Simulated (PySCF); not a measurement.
All values below come from PySCF with B3LYP-D3(BJ)/def2-TZVPD. Gas-phase values, no solvent. 

Reference species (SMILES): `[N-]=C` (charge -1, multiplicity 1).

The HOMO is 1.85 eV.

Changed species: `[H]/[C-]=N\[H]` (proton removed from C1; the reference has proton removed from N2).

Problem. What does the change do to the HOMO?

Solution. The HOMO falls by 0.22 eV, to 1.63 eV. Both HOMOs lie above zero, as is common for small anions with B3LYP because of self-interaction error, so the values depend on the basis set and are not detachment energies. By total energy, each anion still lies below its neutral radical at the same geometry.
